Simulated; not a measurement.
Es33+, configuration [Kr] 4d10 4f14 5s2 5p3 7p1 (not the ground configuration). Calculated with a radial shooting solver on a logarithmic mesh with Libxc functionals: scalar-relativistic Kohn-Sham, PBE, spin-polarised, spherical densities, finite nucleus; open shells are filled with parallel spins first (spin-orbit coupling, left out, can overturn this in heavy ions); Fermi nuclear charge, rms radius 5.85 fm (estimated from 0.836 A^(1/3) + 0.57 fm).

Normalised radial functions P(r) = r R(r), r in bohr:

r,4f up,5p up,5p down
0.001598,0.0000,0.0181,0.0181
0.001845,0.0000,0.0226,0.0227
0.002131,0.0000,0.0283,0.0283
0.002461,0.0000,0.0353,0.0353
0.002842,0.0000,0.0440,0.0440
0.003283,0.0000,0.0547,0.0547
0.003791,0.0000,0.0678,0.0679
0.004378,0.0000,0.0839,0.0840
0.005056,0.0001,0.1033,0.1034
0.005839,0.0001,0.1267,0.1268
0.006744,0.0001,0.1545,0.1547
0.007788,0.0002,0.1871,0.1873
0.008995,0.0004,0.2248,0.2250
0.01039,0.0007,0.2673,0.2677
0.012,0.0012,0.3141,0.3145
0.01385,0.0020,0.3636,0.3641
0.01587,0.0032,0.4107,0.4112
0.01833,0.0052,0.4572,0.4577
0.02117,0.0085,0.4949,0.4954
0.02445,0.0138,0.5167,0.5173
0.02824,0.0222,0.5143,0.5148
0.03261,0.0352,0.4782,0.4787
0.03766,0.0553,0.4000,0.4004
0.04349,0.0855,0.2742,0.2744
0.05023,0.1300,0.1010,0.1010
0.05801,0.1939,-0.1095,-0.1098
0.067,0.2830,-0.3351,-0.3357
0.07737,0.4033,-0.5403,-0.5410
0.08936,0.5595,-0.6791,-0.6798
0.1032,0.7530,-0.7034,-0.7041
0.1192,0.9799,-0.5775,-0.5777
0.1376,1.2285,-0.2950,-0.2946
0.1577,1.4647,0.0816,0.0827
0.1821,1.6891,0.5144,0.5159
0.2103,1.8546,0.8625,0.8639
0.2429,1.9292,1.0004,1.0007
0.2805,1.8914,0.8442,0.8427
0.324,1.7382,0.3937,0.3899
0.3741,1.4880,-0.2525,-0.2583
0.4321,1.1772,-0.9207,-0.9265
0.499,0.8518,-1.4205,-1.4228
0.5763,0.5562,-1.6180,-1.6156
0.6656,0.3219,-1.4917,-1.4878
0.7686,0.1618,-1.1393,-1.1383
0.8877,0.0690,-0.7213,-0.7234
1.025,0.0243,-0.3748,-0.3771
1.184,0.0069,-0.1564,-0.1581
1.367,0.0015,-0.0514,-0.0520
1.567,0.0003,-0.0141,-0.0141
1.809,0.0000,-0.0026,-0.0026
2.089,0.0000,-0.0003,-0.0003
2.413,0.0000,0.0000,0.0000
2.787,0.0000,0.0000,0.0000
3.218,0.0000,0.0000,0.0000
3.717,0.0000,0.0000,0.0000
4.293,0.0000,0.0000,0.0000

4f up: eigenvalue -1530.9 eV, 0 radial nodes, <r> = 0.300 bohr, 90 % of the charge inside 0.458 bohr. 5p up: eigenvalue -1165.8 eV, 3 radial nodes at r = 0.0540, 0.153, 0.355 bohr, <r> = 0.588 bohr, 90 % of the charge inside 0.821 bohr. 5p down (empty): eigenvalue -1157.0 eV, 3 radial nodes at r = 0.0540, 0.153, 0.354 bohr, <r> = 0.588 bohr, 90 % of the charge inside 0.822 bohr.

Cost: the run behind this took 0.28 s of wall time on one thread (processor not recorded).
